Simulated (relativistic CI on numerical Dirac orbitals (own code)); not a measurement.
Method of calculation: Dirac-Coulomb-Breit CI, separate exchange-only KLI orbitals for each configuration, model QED (radiative potential, 1s self-energy scaled to tabulated hydrogen-like ionisation energies), unscaled Slater integrals (own radial code, finite nucleus).

The strongest absorption lines from the ground level of an ion, among the configurations computed and to levels below about 843 eV (vacuum wavelength in Å, gf): 25.734 (0.26), 26.031 (4.3), 26.226 (1.5), 27.247 (2.6), 29.027 (1.2), 29.983 (0.34), 30.181 (0.29), 30.545 (0.58).

Which ion is it?
A. Cf⁶⁰⁺
B. Rf⁶⁶⁺
C. Rf⁶⁸⁺
D. Rf⁶⁴⁺

B. Rf⁶⁶⁺ has 38 electrons and the ground level 4s2.4p6.4d2 3F_2; the strongest line goes to 4s2.4p6.4d.4f 3G°_3. The pattern of lines fixes the number of electrons, and along that sequence the line energies rise steadily with the charge (about as its square where n changes within one kind of shell, about linearly where n is kept but much faster in heavy ions where fine structure, which grows about as Z⁴, sets the gap, and irregularly where shells cross), which fixes Z. Configurations outside the model, such as inner-shell arrays, can give stronger lines. At this charge energies of transitions that change n are usually good to better than 1 %, and those within a shell (Δn = 0) to a few per cent.

LS names give the leading component of a level, which can be under half, so a name can repeat, a term be missing and a line seem to break the LS rules.

Time and hardware: the calculation behind this took 1.1 s on one thread of Arm Neoverse V2. The host was shared with other jobs.
